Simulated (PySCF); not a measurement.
A GIAO shielding run with PySCF 2.14 (density fitting, non-relativistic, gas phase) on SMILES C([SiH2]C)S[Si@H](O)S[SiH3], C2H12OS2Si3:

```
$ OMP_NUM_THREADS=1 python probes_run.py task.json out

{"job": {"kind": "nmr", "xc": "PBE0", "basis": "pcSseg-1"}, "charge": 0, "multiplicity": 1}
C     -2.626047     1.968577     0.320255
Si    -2.159642     0.560119    -0.858297
C     -1.599710    -0.932149     0.187850
S     -0.105079    -0.543020     1.173207
Si     1.391047    -1.134943    -0.218033
O      0.964176    -2.568249    -0.837702
S      3.301941    -1.351580     0.721190
Si     3.457974     0.412187     1.933220
H     -2.877891     2.873332    -0.224478
H     -1.805583     2.200575     0.994448
H     -3.485128     1.701817     0.930541
H     -1.058292     0.954501    -1.744752
H     -3.308438     0.115779    -1.657311
H     -1.369895    -1.808143    -0.410334
H     -2.353461    -1.210634     0.921242
H      1.500085    -0.178704    -1.308127
H      1.604747    -3.270309    -0.926904
H      3.197652     1.554889     1.066700
H      2.487845     0.319585     3.011528
H      4.838551     0.347050     2.380300
```

Hardware: 1 thread of an Arm Neoverse V1, shared host. The job also computes population analyses, field gradients.

**Question.** How large is the calculation?

**Answer.** 106 electrons, 231 basis functions and 1320 auxiliary functions.

**Question.** How long does it take, and how much memory does it need?

**Answer.** 61 s of wall time, with 13 SCF cycles and 5 response iterations; peak memory 1.1 GiB. Times on a shared host scatter by some tens of per cent.
